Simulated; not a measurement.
B3+, 2 electrons, occupied as 1s1.5 2p0.5 (fractional occupations, a model configuration). Method: non-relativistic Kohn-Sham, LDA (Slater exchange, Perdew-Zunger correlation), spin-polarised, spherical densities, point nucleus; open shells are filled with parallel spins first; computed with a radial shooting solver on a logarithmic mesh with Libxc functionals.

Normalised radial functions P(r) = r R(r), r in bohr:

| r | 1s down | 2p up |
|---|---|---|
| 0.01219 | 0.2429 | 0.0010 |
| 0.01489 | 0.2927 | 0.0016 |
| 0.01804 | 0.3491 | 0.0023 |
| 0.02204 | 0.4180 | 0.0033 |
| 0.0267 | 0.4948 | 0.0048 |
| 0.03261 | 0.5868 | 0.0071 |
| 0.03951 | 0.6870 | 0.0103 |
| 0.04826 | 0.8034 | 0.0150 |
| 0.05848 | 0.9254 | 0.0215 |
| 0.07142 | 1.0602 | 0.0311 |
| 0.08654 | 1.1923 | 0.0440 |
| 0.1057 | 1.3254 | 0.0627 |
| 0.1281 | 1.4394 | 0.0873 |
| 0.1564 | 1.5315 | 0.1218 |
| 0.1895 | 1.5811 | 0.1656 |
| 0.2315 | 1.5789 | 0.2245 |
| 0.2805 | 1.5151 | 0.2953 |
| 0.3426 | 1.3805 | 0.3842 |
| 0.4151 | 1.1917 | 0.4824 |
| 0.5071 | 0.9507 | 0.5926 |
| 0.6144 | 0.7036 | 0.6970 |
| 0.7444 | 0.4715 | 0.7866 |
| 0.9093 | 0.2736 | 0.8466 |
| 1.102 | 0.1400 | 0.8544 |
| 1.346 | 0.0578 | 0.7970 |
| 1.63 | 0.0199 | 0.6789 |
| 1.991 | 0.0050 | 0.5096 |
| 2.413 | 0.0010 | 0.3361 |
| 2.947 | 0.0001 | 0.1824 |
| 3.571 | 0.0000 | 0.0826 |
| 4.362 | 0.0000 | 0.0280 |

1s down: eigenvalue -245.26 eV, 0 radial nodes, <r> = 0.321 bohr, 90 % of the charge inside 0.574 bohr. 2p up: eigenvalue -43.670 eV, 0 radial nodes, <r> = 1.30 bohr, 90 % of the charge inside 2.09 bohr.

Cost: the run behind this took 0.06 s of wall time on one thread (processor not recorded).
